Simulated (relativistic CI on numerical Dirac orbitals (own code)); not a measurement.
**No3+ (5f13) in a crystal field**

Calculated by Dirac-Coulomb-Breit CI, KLI orbitals optimised for each configuration, model QED (radiative potential, 1s self-energy scaled to tabulated hydrogen-like ionisation energies), valence Slater integrals scaled by 0.85, one configuration in a parametric crystal field (own radial code).

Field parameters in Wybourne normalisation; cubic f-shell fields have B⁴₄ = √(5/14) B⁴₀ and B⁶₄ = −√(7/2) B⁶₀. The field is a parameter set, without covalency.

S is read from ⟨S²⟩ = S(S + 1).

Powder χT (cm³ K mol⁻¹) by Van Vleck's formula, with temperature-independent terms:

```
                                                                                                               Field    2 K    5 K   10 K   20 K   50 K  100 K  200 K  300 K
      C2v, B20 = 590, B22 = 250, B40 = 2390, B42 = 1460, B44 = 40, B60 = -720, B62 = 280, B64 = 1220, B66 = 510 cm⁻¹   1.35   1.35   1.37   1.39   1.46   1.57    1.8      2
C2v, B20 = 1650, B22 = 250, B40 = -2470, B42 = -1330, B44 = 650, B60 = -1000, B62 = -630, B64 = 700, B66 = -700 cm⁻¹  0.719  0.741  0.777  0.849   1.07   1.39   1.82   2.06
                                    D3d, B20 = 4780, B40 = 2950, B43 = 2860, B60 = 1560, B63 = -840, B66 = 1170 cm⁻¹   1.33   1.33   1.34   1.35   1.39   1.45   1.58    1.7
                                                           D3h, B20 = -580, B40 = -960, B60 = -1160, B66 = 1910 cm⁻¹  0.658  0.676  0.706  0.767   0.95   1.25   1.76   2.09
                                             D4h, B20 = 1770, B40 = 5730, B44 = -3700, B60 = -1100, B64 = -1080 cm⁻¹   1.12   1.13   1.14   1.17   1.26   1.41   1.68   1.89
                                                                                     Oh, B40 = 2810, B60 = 1090 cm⁻¹  0.673  0.683  0.698  0.729  0.821  0.975   1.28   1.57
```

Question: For Oh, B40 = 2810, B60 = 1090 cm⁻¹: what effective moment follows at 300 K?

Answer: μ_eff = √(8χT) = 3.55 μB. The LS value g√(J(J + 1)) of the free ion's 2F°_7/2 level is 4.54 μB.
